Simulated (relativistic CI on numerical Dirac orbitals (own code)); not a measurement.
Computed by Dirac-Coulomb-Breit CI, separate exchange-only KLI orbitals for each configuration, a model potential for QED, unscaled Slater integrals (own radial code, finite nucleus).

CI space (outside the closed core [Kr] 4d10 4f14): 5s²5p⁶5d⁵, 5s²5p⁶5d⁴5f, 5s²5p⁵5d⁶, 5s²5p⁶5d⁴5g, 5s²5p⁶5d⁴6s, 5s²5p⁵5d⁵5f, 5s5p⁶5d⁶, 5s²5p⁶5d³5f6s, 5s²5p⁶5d⁴6p, 5s²5p⁵5d⁵5g, 5s5p⁶5d⁵5f, 5s²5p⁶5d³6s6p, 5s²5p⁶5d⁴6d, 5s²5p⁶5d⁴7s, 5s²5p⁶5d³6s², 5s²5p⁶5d²5f6s², 5s²5p⁶5d²5g6s², 5s²5p⁵5d³5f6s², 5p⁶5d⁷, 5p⁵5d⁸, 5p⁵5d⁷5f. Double excitations out of closed p, d and f shells are left out; levels of such configurations are missing from the list, as are those of other unlisted configurations, and high levels can miss mixing partners. These lack a partner that the ground configuration has and come out too high: 5s²5p⁵5d⁵5g.

At this charge energies of transitions that change n are usually good to better than 1 %, and those within a shell (Δn = 0) to a few per cent. Terms inside the open d or f shell come out 10 to 20 % too wide with unscaled integrals.

Outline of the computed level scheme of Bh XXXV. Lowest level of each configuration: 5s²5p⁶5d⁵ ²D5/2 at 0.000 eV; 5s²5p⁵5d⁶ ⁴G°11/2 at 176.592 eV; 5s²5p⁶5d⁴5f ⁴G°5/2 at 182.882 eV.

Some strong electric-dipole decays among the lowest 45 levels: 5s²5p⁵5d⁶ ²P°3/2 → 5s²5p⁶5d⁵ ²D5/2 (7.3e+10 s⁻¹); 5s²5p⁵5d⁶ ⁴D°7/2 → 5s²5p⁶5d⁵ ²D5/2 (3.9e+10 s⁻¹); 5s²5p⁵5d⁶ ⁴D°7/2 → 5s²5p⁶5d⁵ ²D5/2 (2.1e+10 s⁻¹); 5s²5p⁶5d⁴5f ⁴G°5/2 → 5s²5p⁶5d⁵ ²D5/2 (1.9e+10 s⁻¹); 5s²5p⁵5d⁶ ⁴G°11/2 → 5s²5p⁶5d⁵ ²H11/2 (5.6e+09 s⁻¹).

LS names give the leading component of a level, which can be under half, so a name can repeat, a term be missing and a line seem to break the LS rules.

The calculation behind this took 27 s of wall time on one thread of Arm Neoverse N1. The host was shared with other jobs, which can slow a run.
